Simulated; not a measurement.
All-electron atom: Pb2+ in [Hg] (the NIST ground configuration). All-electron calculation, scalar-relativistic Kohn-Sham, LDA (Slater exchange, Perdew-Wang correlation), spin-polarised, spherical densities, finite nucleus; Fermi nuclear charge, rms radius 5.5012 fm. Program: a radial shooting solver on a logarithmic mesh with Libxc functionals.

Normalised radial functions P(r) = r R(r), r in bohr:

| r | 5p |
|---|---|
| 0.0009547 | 0.0027 |
| 0.001103 | 0.0034 |
| 0.001284 | 0.0044 |
| 0.001482 | 0.0056 |
| 0.001726 | 0.0072 |
| 0.001993 | 0.0091 |
| 0.00232 | 0.0116 |
| 0.00268 | 0.0147 |
| 0.003119 | 0.0187 |
| 0.003603 | 0.0236 |
| 0.004194 | 0.0301 |
| 0.004844 | 0.0377 |
| 0.005639 | 0.0477 |
| 0.006512 | 0.0593 |
| 0.007581 | 0.0743 |
| 0.008755 | 0.0915 |
| 0.01019 | 0.1130 |
| 0.01177 | 0.1368 |
| 0.0137 | 0.1653 |
| 0.01595 | 0.1970 |
| 0.01842 | 0.2288 |
| 0.02145 | 0.2622 |
| 0.02477 | 0.2908 |
| 0.02884 | 0.3137 |
| 0.0333 | 0.3232 |
| 0.03877 | 0.3139 |
| 0.04478 | 0.2807 |
| 0.05213 | 0.2144 |
| 0.0602 | 0.1199 |
| 0.07008 | -0.0097 |
| 0.08094 | -0.1501 |
| 0.09422 | -0.2958 |
| 0.1088 | -0.4040 |
| 0.1267 | -0.4529 |
| 0.1463 | -0.4106 |
| 0.1703 | -0.2596 |
| 0.1967 | -0.0294 |
| 0.229 | 0.2582 |
| 0.2645 | 0.5036 |
| 0.3079 | 0.6507 |
| 0.3584 | 0.6180 |
| 0.4139 | 0.4036 |
| 0.4819 | 0.0228 |
| 0.5565 | -0.4046 |
| 0.6479 | -0.8195 |
| 0.7482 | -1.0915 |
| 0.871 | -1.1997 |
| 1.006 | -1.1364 |
| 1.171 | -0.9437 |
| 1.352 | -0.7069 |
| 1.574 | -0.4636 |
| 1.818 | -0.2774 |
| 2.117 | -0.1419 |
| 2.445 | -0.0657 |
| 2.846 | -0.0249 |
| 3.287 | -0.0083 |
| 3.826 | -0.0021 |
| 4.419 | -0.0005 |
| 5.144 | -0.0001 |
| 5.941 | 0.0000 |
| 6.917 | 0.0000 |

5p: eigenvalue -102.88 eV, 3 radial nodes at r = 0.0694, 0.200, 0.486 bohr, <r> = 0.976 bohr, 90 % of the charge inside 1.41 bohr.

The calculation behind this needed 0.35 s (wall time) on one thread (processor not recorded).
